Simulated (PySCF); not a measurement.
Vertical excitation energies

C₆H₃F₃.
InChI=1S/C6H3F3/c1-2-3-4-5(7)6(8)9/h1,3-4H/b4-3+

The calculation used TDDFT CAM-B3LYP/def2-SVPD, vertical, gas phase, core orbitals frozen in the response in PySCF. Geometry: GFN2-xTB, one conformer, isolated molecule. Torsions of this conformer, `[CH:1]#[C:2]/[CH:3]=[CH:4]/[C:5]([F:6])=[C:7]([F:8])[F:9]`: C3–C4–C5–F6 0°.

```csv
state,E (eV),ν̃ (cm⁻¹),f,|μ| (D),symmetry,"main configurations (H = HOMO, L = LUMO)"
S1,4.90,39550,0.788,6.51,A′,H→L (94%)
S2,5.16,41600,0.0000,0.01,–,H-1→L (93%)
S3,6.07,48950,0.0010,0.21,–,H→L+1 (75%)
S4,6.24,50350,0.0009,0.19,–,"H→L+4 (57%), H→L+2 (12%), H→L+1 (8%)"
S5,6.32,50950,0.067,1.68,A′,H-2→L (85%)
S6,6.83,55110,0.0007,0.16,–,"H→L+2 (34%), H→L+3 (21%), H→L+4 (17%)"
S7,7.07,57000,0.0017,0.25,–,"H→L+3 (39%), H→L+2 (35%)"
S8,7.38,59550,0.216,2.78,A′,"H→L+6 (45%), H-3→L (17%), H-1→L+4 (17%)"
```

Triplets (Tamm–Dancoff): T1 2.63 eV, H→L (93%); T2 4.50 eV, H-2→L (66%), H→L+6 (26%); T3 4.88 eV, H-1→L (86%).

The lowest singlet lies at 4.90 eV (253 nm, ultraviolet) and is strong; its leading configuration is HOMO→LUMO (94%). The lowest level is also the most intense of those listed (f = 0.788). Löwdin shares by element: HOMO carbon 60% or more (atoms not listed hold the other 40%); LUMO carbon 67% or more (atoms not listed hold the other 33%). Of the 8 states listed, 3 reach f = 0.01 and 1 stays under 0.0005. The listed states span 2.48 eV, and the widest gap between neighbours is 0.91 eV (S2 to S3). The oscillator strengths of these states sum to 1.077; summed over the whole spectrum of an exact calculation they would give the number of electrons, 66 (Thomas–Reiche–Kuhn). Symmetry labels in Cs follow from the direction of the transition dipole and are given only for states with f of 0.002 or more. Only the lowest 8 singlets were computed, as vertical energies without vibronic structure.

Timing: the TDDFT CAM-B3LYP/def2-SVPD run behind this (12 atoms in its input) took 45 s of wall time on one thread (processor not recorded).
